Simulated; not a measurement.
Q: These are the eigenvalues of the occupied orbitals of an atom or ion with whole-number occupations (eV). Method: scalar-relativistic Kohn-Sham, r2SCAN, spin-polarised, spherical densities, finite nucleus; meta-GGA in the generalised Kohn-Sham scheme; Fermi nuclear charge, rms radius of each element as measured or else 0.836 A^(1/3) + 0.57 fm; computed with a radial shooting solver on a logarithmic mesh with Libxc functionals.

1s: -102184.0
2s: -19330.72
2p: -16459.41
3s: -5319.828
3p: -4506.650
3d: -3739.232
4s: -1819.151
4p: -1549.303
4d: -1255.594
4f: -938.0829

Which element is it, and in what charge state? The configuration may be excited. Open shells, if any, are filled with parallel spins first.

A: Z = 87, francium, charge +27: Fr27+ in [Kr] 4d10 4f14. The list shows which subshells hold electrons but not how many an open one holds; the 1s level, -3755.2 hartree, gives Z - s = 86.7 by -(Z - s)^2/2, which with screening and relativity narrows Z to a few neighbours, and the depths of the outer levels then fix element, charge and occupations together.

Timing: the run behind this took 0.22 s of wall time on one thread (processor not recorded).
